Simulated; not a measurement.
Consider the formal exchange of groups at the Si–Cl bond: `C[Si](N)(F)Cl` + `BO` → `C[Si](N)(F)BO` + HCl.

Gas-phase electronic energies from the program, PBE0-D4/def2-TZVP geometries. CCSD(T)/CBS is the MP2 limit (def2-TZVPP, def2-QZVPP) plus CCSD(T) − MP2 in def2-TZVPP, frozen cores. This one scheme is used for every species. DFT in def2-TZVPP. B3LYP here is the variant with VWN-RPA as its local correlation; programs differ in this. One conformer a species, not always the lowest.

`C[Si](N)(F)Cl`:

Cartesian coordinates in Å:
```
C -0.099 -1.385 0.291
Si -0.452 0.363 -0.175
N 0.929 1.337 -0.091
F -1.644 0.872 0.760
Cl -1.171 0.525 -2.087
H 0.624 -1.828 -0.395
H -1.015 -1.978 0.268
H 0.309 -1.434 1.304
H 0.981 2.212 -0.585
H 1.537 1.316 0.710
```

`BO`:

Z-matrix (Å, degrees):
```
B
O 1 1.348
H 1 1.196 2 116.8
H 1 1.202 2 120.7 3 -180.0
H 2 0.961 1 113.5 3 180.0
```

`C[Si](N)(F)BO`:

```xyz
13

C     0.966   -1.029    1.309
Si   -0.340   -0.084    0.379
N    -1.105   -1.128   -0.730
F    -1.347    0.470    1.523
B     0.283    1.556   -0.641
O    -0.279    1.787   -1.852
H     0.531   -1.895    1.815
H     1.432   -0.401    2.072
H     1.746   -1.388    0.634
H    -1.624   -0.752   -1.507
H    -1.407   -2.059   -0.493
H     1.106    2.336   -0.228
H     0.037    2.586   -2.283
```

HCl:

```xyz
2

Cl   -0.137    0.617    0.094
H     0.137   -0.617   -0.094
```

(1) Is it downhill or uphill in electronic energy at CCSD(T)/CBS, and by how much? (Best estimate.)

(2) What do these levels give: PBE-D4, r2SCAN-D4, B3LYP-D4, ωB97M-V, PBE, r2SCAN, MP2/def2-TZVPP, SCS-MP2/def2-TZVPP, SCS-MP2/def2-QZVPP, HF/CBS(def2), MP2/CBS(def2), CCSD/CBS(def2)? (Best estimate.)

Largest T1 diagnostic among the species: 0.014.

## Answers

(1) The calculation gave: Uphill: ΔE = +1.48 eV.

(2) The program gave: PBE-D4 1.35, r2SCAN-D4 1.51, B3LYP-D4 1.46, ωB97M-V 1.53, PBE 1.36, r2SCAN 1.52, MP2/def2-TZVPP 1.56, SCS-MP2/def2-TZVPP 1.54, SCS-MP2/def2-QZVPP 1.56, HF/CBS(def2) 1.65, MP2/CBS(def2) 1.59, CCSD/CBS(def2) 1.49 eV.

From PBE to PBE0 (25 % exact exchange), in def2-TZVPP and without D4, ΔE moves by +0.08 eV. In def2-TZVPP, CCSD(T) changes the Hartree–Fock value by −0.20 eV (the triples alone add −0.01 eV) and MP2 changes it by −0.08 eV.

Wall times of runs on species here (2 to 13 atoms): PBE0-D4/def2-TZVPP single point (4 runs), 0.2 to 4.6 s each on 2 to 4 threads, plus one NVIDIA H100 GPU for one of the runs; r2SCAN-D4/def2-TZVPP single point (4 runs), 0.6 to 6 s each on 2 to 4 threads, plus one NVIDIA H100 GPU for one of the runs; PBE0-D4/def2-TZVP relaxation (4 runs), 0.65 to 48 s each on 2 to 4 threads, plus one NVIDIA H100 GPU for one of the runs; CCSD(T)/def2-QZVPP single point (2 runs), 0.95 to 37 s each on 2 threads. The processor was AMD EPYC 7R13 (where recorded). Some hosts and some GPUs were shared with other jobs. The program was a development build.
